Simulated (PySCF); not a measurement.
Isomers of C6H9NO2, from PySCF, PBE0-D3(BJ)/def2-SVP geometry optimisation, gas phase. One conformer each, no zero-point energy, no frequencies.

Question: Which isomer lies lower at this level?
A. `[CH3:1][C@@H:2]1[CH2:3][O:4][C@@H:5]([C:6]#[N:7])[CH2:8][O:9]1` with C1–C2–C3–O4 -176°, C2–C3–O4–C5 57°, C3–O4–C5–C6 -179°, O4–C5–C8–O9 57°: A = 4637, B = 1003, C = 866.3 MHz, dipole 4.18 D
B. `[CH2:1]=[CH:2][NH:3][C:4](=[O:5])/[CH:6]=[CH:7]/[O:8][CH3:9]` with C1–C2–N3–C4 180°, C2–N3–C4–O5 0°, N3–C4–C6–C7 180°, C6–C7–O8–C9 0°: A = 5137, B = 641.9, C = 572.7 MHz, dipole 4.68 D

Answer: B. That is `C=CNC(=O)/C=C/OC`, 8.2 kcal/mol below the other.

| SMILES | mapped SMILES | E (Eh) | relative (kcal/mol) | relative (kJ/mol) | dipole (D) |
| --- | --- | --- | --- | --- | --- |
| C=CNC(=O)/C=C/OC | [CH2:1]=[CH:2][NH:3][C:4](=[O:5])/[CH:6]=[CH:7]/[O:8][CH3:9] | -438.41622 | 0.0 | 0.0 | 4.68 |
| C[C@@H]1CO[C@@H](C#N)CO1 | [CH3:1][C@@H:2]1[CH2:3][O:4][C@@H:5]([C:6]#[N:7])[CH2:8][O:9]1 | -438.40317 | 8.2 | 34.3 | 4.18 |

As drawn, the lower has a C=O bond, an N–H bond and a C(=O)–N unit, which the higher lacks; the higher has a C≡N group, which the lower lacks.

Run times: of two timed runs behind this (PBE0-D3(BJ)/def2-SVP geometry optimisation; inputs of 18 atoms), the shorter took 2.2 min of wall time and the longer 2.6 min, on one thread (processor not recorded).
